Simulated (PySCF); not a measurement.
C4H2Cl3F, SMILES C=C=C(Cl)C(F)(Cl)Cl.

The structure is a stationary point at B3LYP-D3(BJ)/def2-SVP. This is a generated structure with no PubChem entry under its InChIKey; it may be hypothetical. The values are those of a single conformer.

Two levels are set side by side: TDDFT-PBE/def2-SVPD (PySCF) and TDDFT-B3LYP/def2-SVPD (PySCF). Vertical, same geometry. The lowest singlet is HOMO→LUMO 99 % with PBE and HOMO→LUMO 98 % with the other functional; states are paired by order. Differences are taken from unrounded values.

| quantity | TDDFT-PBE |
|---|---|
| lowest singlet excitation (eV) | 4.30 |
| lowest triplet excitation (TDA) (eV) | 3.97 |
| first bright state (f over 0.05) (eV) | 5.44 |
| its oscillator strength | 0.05 |

Q: These are the TDDFT-PBE values. What does TDDFT-B3LYP give? (The exact figures need the calculation; the answer reports its results.)

A: 
```
quantity                               TDDFT-B3LYP  TDDFT-PBE minus TDDFT-B3LYP
-------------------------------------  -----------  ---------------------------
lowest singlet excitation (eV)                4.63                        -0.33
lowest triplet excitation (TDA) (eV)          4.10                        -0.13
first bright state (f over 0.05) (eV)         5.86                        -0.42
its oscillator strength                       0.08                        -0.03
```

Functionals without exact exchange tend to place singlet excitations lower, as here. Differences between two approximate levels are no errors against the true value.

Rough cost on one machine, each run with all the roots and properties that it gave: TDDFT-B3LYP against TDDFT-PBE about 5 times.
